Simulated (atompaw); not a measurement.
u(r) = r·R(r): atom against pseudo-atom (americium (Am))

Columns: radius, all-electron u(r) and pseudo u(r) of the 6s shell (level -54.03 eV) of americium in the configuration [Xe] 4f14 5d10 5f6 6s2 6p6 6d1 7s2 7p0; PBE, scalar-relativistic, PAW (atompaw) scheme, atompaw 4.2.0.5.

| r (bohr) | all-electron | pseudo |
| --- | --- | --- |
| 0.113 | -0.2724 | 0.1666 |
| 0.227 | 0.3946 | 0.3314 |
| 0.340 | -0.0063 | 0.4882 |
| 0.454 | -0.5154 | 0.6363 |
| 0.567 | -0.5257 | 0.7693 |
| 0.681 | -0.1869 | 0.8853 |
| 0.794 | 0.2409 | 0.9784 |
| 0.908 | 0.6100 | 1.0465 |
| 1.021 | 0.8598 | 1.0855 |
| 1.135 | 0.9956 | 1.0945 |
| 1.248 | 1.0379 | 1.0733 |
| 1.362 | 1.0149 | 1.0240 |
| 1.475 | 0.9505 | 0.9519 |
| 1.588 | 0.8634 | 0.8634 |
| 1.702 | 0.7656 | 0.7656 |
| 1.815 | 0.6679 | 0.6679 |
| 1.929 | 0.5740 | 0.5740 |
| 2.042 | 0.4886 | 0.4886 |
| 2.156 | 0.4117 | 0.4117 |
| 2.269 | 0.3449 | 0.3449 |
| 2.383 | 0.2869 | 0.2869 |
| 2.496 | 0.2378 | 0.2378 |
| 2.610 | 0.1961 | 0.1961 |
| 2.723 | 0.1614 | 0.1614 |
| 2.837 | 0.1322 | 0.1322 |
| 2.950 | 0.1082 | 0.1082 |

How many radial nodes do the two functions have?

The all-electron 6s function has n − l − 1 = 5 (the table is too coarse to show those close to the nucleus); the pseudo-wave has 0, since the states of the same l below it are removed with the core.

At about which radius was the pseudo-wave matched?

1.70 bohr, where the columns begin to agree (steps of 0.11 bohr).

Where does each function peak?

Outermost all-electron maximum near 1.25 bohr, pseudo maximum near 1.14 bohr (to the table’s step).

Is the pseudo-wave norm-conserving?

No, it belongs to a PAW set: the norm inside the radius is not constrained, and the difference is carried by the augmentation charge.

The atompaw run behind this took 11 s of wall time on one thread (processor not recorded).
